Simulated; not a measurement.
Saddle point of CH13ClGe4, singlet (CH₁₂Ge₄ ([CH3][Ge]([GeH3])([GeH3])[GeH3]) + HCl → CH₉ClGe₃ ([CH3][Ge]([Cl])([GeH3])[GeH3]) + GeH₄; bonds formed: Ge1–Cl7, Ge2–H6; bonds broken: Ge1–Ge2, H6–Cl7), PBE0-D4/def2-TZVP structure:

| atom | x (Å) | y (Å) | z (Å) |
| --- | --- | --- | --- |
| Ge1 | -0.3431 | -0.0611 | -0.3133 |
| Ge2 | 1.9990 | -0.1144 | 1.3737 |
| Ge3 | -0.2584 | 1.8208 | -1.8353 |
| Ge4 | -2.2723 | -0.5772 | 1.0560 |
| C5 | 0.5147 | -1.6775 | -1.0627 |
| H6 | 0.6089 | 0.7514 | 1.0100 |
| Cl7 | -0.6294 | 2.2625 | 1.4092 |
| H8 | 2.4708 | 0.8596 | 2.4534 |
| H9 | 1.6747 | -1.4995 | 1.9413 |
| H10 | 2.9749 | -0.1988 | 0.1958 |
| H11 | -1.5570 | 2.6160 | -1.7170 |
| H12 | 0.9783 | 2.6604 | -1.5072 |
| H13 | -0.1122 | 1.2603 | -3.2712 |
| H14 | -2.8126 | -1.9579 | 0.6112 |
| H15 | -1.8230 | -0.6721 | 2.5159 |
| H16 | -3.3395 | 0.4935 | 0.8384 |
| H17 | 0.6493 | -2.4670 | -0.3234 |
| H18 | -0.1871 | -2.0388 | -1.8220 |
| H19 | 1.4639 | -1.4599 | -1.5527 |

Energies are electronic, without zero-point energy. Barriers and step energies count from the start structure reached by relaxing down the imaginary mode; all methods use the PBE0-D4 structures, on which another method's saddle can fall below an end. Basis: def2-TZVPP, with def2-QZVPP for the basis limit; cores frozen in the correlated methods. Filled d shells of the heavier atoms are correlated. The def2 sets are not built for correlating such inner shells, so the correlated values are less sure here. B3LYP uses VWN-RPA correlation. Extrapolation: Hartree–Fock as exp(−7.88 √X), correlation as X^−2.97.

| method | barrier (eV) | step energy (eV) |
| --- | --- | --- |
| SPW92 | 1.312 | -0.240 |
| PBE-D4 | 1.465 | -0.319 |
| BLYP-D4 | ? | -0.395 |
| r2SCAN-D4 | 1.539 | -0.409 |
| B97M-V | 1.574 | -0.532 |
| PBE0-D4 | 1.615 | -0.351 |
| B3LYP-D4 | 1.608 | -0.416 |
| r2SCAN0-D4 | 1.658 | -0.406 |
| BHLYP-D4 | 1.739 | -0.451 |
| CAM-B3LYP-D4 | ? | -0.467 |
| wB97X-V | 1.734 | -0.449 |
| wB97M-V | 1.673 | -0.411 |
| B2PLYP | 1.713 | -0.473 |
| PBE-QIDH | 1.730 | -0.391 |
| RPA on PBE | 1.831 | -0.363 |
| HF | 2.004 | -0.763 |
| MP2 | ? | -0.330 |
| CCSD | 1.885 | -0.390 |
| CCSD(T) | 1.817 | -0.349 |

Question: Fill in the withheld barriers. (Judge from chemistry; the value comes from the calculation.)

Answer: The calculation gives: BLYP-D4 1.479; CAM-B3LYP-D4 1.713; MP2 1.788 eV. Each is the energy of the saddle less that of the start structure, by the same method.

For comparison, the barrier by CCSD(T) at an estimated basis limit (MP2 extrapolated from triple and quadruple zeta, plus CCSD(T) − MP2 in triple zeta) is 1.677 eV.

T1 diagnostic: at most 0.013.

Labels in which every atom is bracketed show which atoms are joined, not bond orders.

For scale, one of the runs: CCSD(T)/def2-TZVPP, 447 basis functions, launched by `dft run in.yaml --threads 5 --pin off --events-out ev --progress --plain --max-ram 66560MiB --backend cuda --devices 0, --max-vram 37GiB`. Hardware: 5 CPU threads of an AMD EPYC 7R13 and a share of one NVIDIA H100, shared host. Wall time 59 s; peak host memory 1.1 GiB.
